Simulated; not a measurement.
Consider the isomerisation: `O[Si]1(F)CS1` → `O[C@@H]1S[Si@H]1F`.

Program: an electronic-structure code. Geometries: PBE0-D4/def2-TZVP. ΔE: electronic, gas phase. CBS: MP2 limit from def2 TZ/QZ plus the TZ coupled-cluster correction, frozen cores. Functionals use def2-TZVPP. One conformer a species, not always the lowest.

```tsv
level	ΔE (kJ/mol)
PBE-D4	167.7
CAM-B3LYP-D4	186.5
ωB97X-V	184.0
ωB97M-V	187.9
HF/def2-TZVPP	200.3
MP2/def2-TZVPP	196.7
CCSD(T)/def2-TZVPP	190.3
HF/CBS(def2)	201.1
```

Question: What does CCSD(T)/CBS give? (Estimate.)

Answer: the program gave: +191.4 kJ/mol. The listed levels differ from it by -23.7, -4.9, -7.4, -3.5, 8.9, 5.3, -1.1, 9.7 kJ/mol.

Question: What do rigid-rotor, harmonic-oscillator terms from PBE0-D4/def2-TZVP frequencies (298.15 K, 1 bar) make of the CCSD(T)/CBS value? (Best estimate.)

Answer: the program gave: ΔZPE = -3.9 kJ/mol, ΔH = +187.2 kJ/mol, ΔS = 0 J/(mol·K), ΔG = +187.3 kJ/mol.

Largest T1 diagnostic among the species: 0.013.

Leaving LDA and LC-ωPBE aside and taking each functional with its dispersion term where it has one, the values, not all of them listed here, spread over 25.7 kJ/mol, from revPBE-D4 to BHLYP-D4. From r2SCAN to r2SCAN0 (25 % exact exchange), in def2-TZVPP and without D4, ΔE moves by +6.4 kJ/mol.

CCSD(T)/CBS has its own doubt, a few kJ/mol and more with outer-core shells, so smaller differences from it don't rank the levels.

Wall times of runs on species here (8 atoms): revPBE-D4/def2-TZVPP single point (2 runs), 2 to 2.7 s each; BHLYP-D4/def2-TZVPP single point (2 runs), 3.2 to 4.4 s each; B97M-V/def2-TZVPP single point (2 runs), 7 to 13 s each; PBE0-D4/def2-TZVP vibrational analysis (2 runs), 2 to 2.7 min each. They ran on 2 threads of AMD EPYC 9B14 or Arm Neoverse V2. The hosts were shared, and the program was a development build.
